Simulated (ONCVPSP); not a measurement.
Pseudopotential generation for Cu (Z = 29): ONCV, LDA (Perdew-Wang 92), scalar-relativistic.

copper, optimised norm-conserving Vanderbilt (ONCV), made with ONCVPSP 4.0.1 (LDA (Perdew-Wang 92), scalar-relativistic). Core [Ne], reference 3s2 3p6 3d10 4s1. Waves: 3s+4s: rc 1.35 bohr, ncon 3, nbas 6, qcut 8.6 1/bohr, 2 projectors; 3p: rc 0.70 bohr, ncon 4, nbas 7, qcut 12.6 1/bohr, 2 projectors, debl 2.5 Ha; 3d: rc 1.10 bohr, ncon 4, nbas 9, qcut 11.5 1/bohr, 1 projector. Local part: polynomial inside 0.65 bohr (lpopt 2, dvloc0 3 Ha). Core correction: Teter function fitted to the true core (icmod 2), fcfact 0.2.

In the p channel the program set the typed energies aside and used -2.647, 0.250 Ha.

All-electron outer shells of the reference configuration (LDA (PZ), scalar-relativistic, ld1.x):

```json
{"shell": "2p", "level (eV)": "-916.44", "outermost node (bohr)": "–", "outermost maximum (bohr)": "0.16"}
{"shell": "3s", "level (eV)": "-114.15", "outermost node (bohr)": "0.29", "outermost maximum (bohr)": "0.61"}
{"shell": "3p", "level (eV)": "-72.03", "outermost node (bohr)": "0.26", "outermost maximum (bohr)": "0.62"}
{"shell": "3d", "level (eV)": "-5.32", "outermost node (bohr)": "–", "outermost maximum (bohr)": "0.60"}
{"shell": "4s", "level (eV)": "-4.87", "outermost node (bohr)": "0.89", "outermost maximum (bohr)": "2.24"}
```

Q: Estimate the cutoffs (Ha) at which the residual kinetic energy of the hardest occupied pseudo-wave falls to 1 and 0.1 mHa per electron.

A: 83 Ha and 261 Ha.

Q: What does a ghost test show?

A: No bound ghost flagged; no localised positive-energy state flagged.

Q: Which valence shell sets the plane-wave cutoff?

A: 3p: 83 Ha for 1 mHa per electron, against 64 Ha for 3d.

Its largest configuration-test error is -7.0 meV (3s2 3p6 3d9 4s0). 1 of 4 tests not solved or not reliable.

Timing: the ONCVPSP run behind this took 2.8 s (wall time) on one thread (processor not recorded).
